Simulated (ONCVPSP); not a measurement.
**How hard is this Fr (Z = 87) ONCV potential?**

```json
{"Element": "francium (Fr)", "Generator": "ONCVPSP 4.0.1", "Type": "optimised norm-conserving Vanderbilt (ONCV)", "Functional": "LDA (Perdew-Zunger)", "Relativity": "scalar-relativistic", "Frozen core": "[Xe] 4f14 5d10", "Valence charge": "9", "Reference configuration": "6s2 6p6 7s1", "Partial waves": "6s+7s: rc 2.65 bohr, ncon 4, nbas 8, qcut 4.9 1/bohr, 2 projectors; 6p: rc 2.95 bohr, ncon 3, nbas 6, qcut 5.7 1/bohr, 1 projector; d scattering state at 0.28 Ha: rc 2.64 bohr, ncon 4, nbas 8, qcut 3 1/bohr, 1 projector", "Local potential": "polynomial inside 2.30 bohr (lpopt 5, dvloc0 6 Ha)", "Core correction": "Teter function fitted to the true core (icmod 2), fcfact 0.7"}
```

Task: For each optimised wave give the share of its norm inside rc, the residual kinetic energy above qcut (Ha) and the cutoffs (Ha) for errors of 10, 1, 0.1 and 0.01 mHa per electron.

Result:

```csv
wave,norm inside rc,residual KE,10 mHa,1 mHa,0.1 mHa,0.01 mHa
6s,0.928,5.2e-07,5.7,7.8,9.3,10.7
7s,0.045,3.6e-07,3.5,6.6,8.6,10.3
6p,0.828,2.6e-08,2.9,7.2,9.3,10.8
d projector 1,0.155,6.6e-05,2.0,2.8,4.2,19.0
```

The occupied waves need 7.8 Ha and 9.3 Ha for 1 and 0.1 mHa. Note: no bound ghost flagged; GHOST(+) flagged for s at 124.8 eV.

Run time: the ONCVPSP run behind this took 6.3 s (wall time) on one thread (processor not recorded).
